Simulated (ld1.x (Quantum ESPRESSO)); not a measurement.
Transferability test, TM potential for plutonium (Pu)

```json
{"Element": "Pu", "Generator": "ld1.x (Quantum ESPRESSO) 7.5", "Type": "norm-conserving Troullier–Martins (Kleinman–Bylander form)", "Functional": "PBEsol", "Relativity": "fully relativistic", "Frozen core": "[Xe] 4f14 5d10 6s2", "Valence charge": "14", "Reference configuration": "5f6 6p6 6d0 7s2 7p0", "Partial waves": "7s (bound): rc 2.55 bohr; 6p (bound): rc 3.05 bohr; 6d (bound, empty): rc 0.90 bohr; 5f (bound): rc 1.75 bohr", "Local potential": "all-electron potential smoothed inside 3.00 bohr (lloc = -1)", "Core correction": "a·sin(br)/r model core inside 0.60 bohr"}
```

Open shells are filled in proportion to 2j + 1 (rel_dist='average').

Energies are relative to the spin-unpolarised reference configuration 5f6 6p6 6d0 7s2 7p0; without spin polarisation the order of configurations can differ from experiment. Not all tests gave a result: 1 of 7 tests not solved or not reliable. Left out of the table: 5f6 6p6 6d1 7s1 7p0 (solver errors, printed error -1426 eV).

```json
{"valence configuration": "5f6 6p6 6d0 7s1 7p0", "charge": "+1", "ΔE all-electron (eV)": "6.378", "error AE − PS (meV)": "-7.4"}
{"valence configuration": "5f5 6p6 6d0 7s0 7p0", "charge": "+3", "ΔE all-electron (eV)": "39.495", "error AE − PS (meV)": "-28"}
{"valence configuration": "5f6 6p6 6d0 7s0 7p2", "charge": "0", "ΔE all-electron (eV)": "6.164", "error AE − PS (meV)": "+79"}
{"valence configuration": "5f7 6p6 6d0 7s0 7p0", "charge": "+1", "ΔE all-electron (eV)": "8.522", "error AE − PS (meV)": "-75"}
```

Q: What are ΔE and the potential's error for 5f6 6p6 6d0 7s0 7p0?

A: ΔE = 18.041 eV all-electron; the error (AE − PS) is -12 meV.

Q: What are ΔE and the potential's error for 5f6 6p5 6d0 7s2 7p0?

A: ΔE = 27.911 eV all-electron; the error (AE − PS) is -177 meV.

Levels in the configuration 5f6 6p5 6d0 7s2 7p0:

```tsv
level	all-electron (eV)	pseudo (eV)
5f j=5/2	-12.168	-12.708
5f j=7/2	-11.100	-11.623
6p j=1/2	-39.579	-40.005
6p j=3/2	-29.309	-29.670
7s j=1/2	-10.271	-10.279
```

Note: ghost state, extra bound levels that the all-electron valence spectrum of the same l lacks: s at -10.3 eV. A true bound ghost makes a file unfit for plane-wave use. The 6d radius (0.90 bohr) lies inside the outermost node of the all-electron wave (1.03 bohr), which a nodeless pseudo-wave cannot match soundly.

The run behind this took 5.9 s on one thread (processor not recorded).
